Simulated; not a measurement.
Reaction (redistribution): `COB(F)[SiH2]F` + `O=C[SiH2]F` → `O=C[SiH2][SiH2]F` + `COB(F)F`

Program: an electronic-structure code. Geometries: PBE0-D4/def2-TZVP. ΔE: electronic, gas phase. CBS: MP2 limit from def2 TZ/QZ plus the TZ coupled-cluster correction, frozen cores. DFT in def2-TZVPP. B3LYP here is the variant with VWN-RPA as its local correlation; programs differ in this. Each species was taken in one conformer, which may not be the lowest.

```json
{"level": "PBE-D4", "ΔE (kJ/mol)": "-38.6", "difference from CCSD(T)/CBS": "-7.0"}
{"level": "r2SCAN-D4", "ΔE (kJ/mol)": "-38.1", "difference from CCSD(T)/CBS": "-6.5"}
{"level": "PBE0-D4", "ΔE (kJ/mol)": "-42.4", "difference from CCSD(T)/CBS": "-10.8"}
{"level": "B3LYP-D4", "ΔE (kJ/mol)": "-32.9", "difference from CCSD(T)/CBS": "-1.3"}
{"level": "ωB97X-V", "ΔE (kJ/mol)": "-32.2", "difference from CCSD(T)/CBS": "-0.6"}
{"level": "ωB97M-V", "ΔE (kJ/mol)": "-32.5", "difference from CCSD(T)/CBS": "-0.9"}
{"level": "B2PLYP", "ΔE (kJ/mol)": "-30.7", "difference from CCSD(T)/CBS": "0.9"}
{"level": "PBE", "ΔE (kJ/mol)": "-37.8", "difference from CCSD(T)/CBS": "-6.2"}
{"level": "r2SCAN", "ΔE (kJ/mol)": "-38.0", "difference from CCSD(T)/CBS": "-6.4"}
{"level": "PBE0", "ΔE (kJ/mol)": "-41.8", "difference from CCSD(T)/CBS": "-10.2"}
{"level": "B3LYP", "ΔE (kJ/mol)": "-31.5", "difference from CCSD(T)/CBS": "0.1"}
{"level": "HF/def2-TZVPP", "ΔE (kJ/mol)": "-38.8", "difference from CCSD(T)/CBS": "-7.2"}
{"level": "MP2/def2-TZVPP", "ΔE (kJ/mol)": "-30.9", "difference from CCSD(T)/CBS": "0.7"}
{"level": "SCS-MP2/def2-TZVPP", "ΔE (kJ/mol)": "-28.5", "difference from CCSD(T)/CBS": "3.1"}
{"level": "CCSD/def2-TZVPP", "ΔE (kJ/mol)": "-35.8", "difference from CCSD(T)/CBS": "-4.2"}
{"level": "CCSD(T)/def2-TZVPP", "ΔE (kJ/mol)": "-35.3", "difference from CCSD(T)/CBS": "-3.7"}
{"level": "HF/def2-QZVPP", "ΔE (kJ/mol)": "-37.0", "difference from CCSD(T)/CBS": "-5.4"}
{"level": "MP2/def2-QZVPP", "ΔE (kJ/mol)": "-28.2", "difference from CCSD(T)/CBS": "3.4"}
{"level": "SCS-MP2/def2-QZVPP", "ΔE (kJ/mol)": "-26.1", "difference from CCSD(T)/CBS": "5.5"}
{"level": "HF/CBS(def2)", "ΔE (kJ/mol)": "-36.7", "difference from CCSD(T)/CBS": "-5.1"}
{"level": "MP2/CBS(def2)", "ΔE (kJ/mol)": "-27.2", "difference from CCSD(T)/CBS": "4.4"}
{"level": "CCSD/CBS(def2)", "ΔE (kJ/mol)": "-32.1", "difference from CCSD(T)/CBS": "-0.5"}
{"level": "CCSD(T)/CBS", "ΔE (kJ/mol)": "-31.6", "difference from CCSD(T)/CBS": "0"}
```

Largest T1 diagnostic among the species: 0.015.

In def2-TZVPP, CCSD(T) changes the Hartree–Fock value by +3.4 kJ/mol (the triples alone add +0.5 kJ/mol) and MP2 changes it by +7.8 kJ/mol. From PBE to PBE0 (25 % exact exchange), in def2-TZVPP and without D4, ΔE moves by −4.0 kJ/mol.

CCSD(T)/CBS has its own doubt, a few kJ/mol and more with outer-core shells, so smaller differences from it don't rank the levels.

Wall times of runs on species here (7 to 11 atoms): PBE-D4/def2-TZVPP single point (4 runs), 1.7 to 3 s each; B3LYP-D4/def2-TZVPP single point (4 runs), 2.4 to 6.5 s each; wB97X-V/def2-TZVPP single point (4 runs), 4.7 to 9.5 s each; wB97M-V/def2-TZVPP single point (4 runs), 6.5 to 15 s each; PBE0-D4/def2-TZVP relaxation (4 runs), 19 to 45 s each; CCSD(T)/def2-TZVPP single point (4 runs), 33 s to 5.4 min each. They ran on 2 to 4 threads of AMD EPYC 7B13 or Arm Neoverse V1 (where recorded). Some hosts were shared, so the times are rough. The program was a development build.
